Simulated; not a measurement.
The boron ion B2+, 3 electrons, occupied as [He] 2s1.

All-electron calculation, Dirac Kohn-Sham, OLYP, spin-unpolarised, spherical densities, finite nucleus; Fermi nuclear charge, rms radius 2.406 fm. Program: a radial shooting solver on a logarithmic mesh with Libxc functionals.

Energy parts (hartree):
part                     energy
total                 -23.42000
kinetic                23.37320
electron-nucleus      -51.11325
Hartree                 7.58045
exchange-correlation   -3.26040

Orbitals (lengths in bohr, moments of r in powers of bohr; r(90%) holds 90 % of the orbital's charge):
orbital  occ.  eigenvalue (hartree)  r(90%)  small-component weight
1s1/2       2              -7.77748   0.588                2.91e-04
2s1/2       1              -1.15210    2.55                3.98e-05

The highest occupied level is 2s1/2 at -31.350 eV. For comparison, the ionisation energy in NIST's Atomic Spectra Database is 37.931 eV (measured). In exact Kohn-Sham theory the highest level is minus the ionisation energy, but local and semilocal functionals leave it too shallow, through self-interaction and a potential that decays too fast; potentials with the right tail come closer. The electron density at the nucleus is 72.63 e/bohr^3. The density falls to 0.001 e/bohr^3 at r = 2.89 bohr.

Beside tabulated values, note that spin-unpolarised runs miss the spin-polarisation part of the exchange energy of open shells.

The calculation behind this took 0.03 s (wall time) on one thread (processor not recorded).
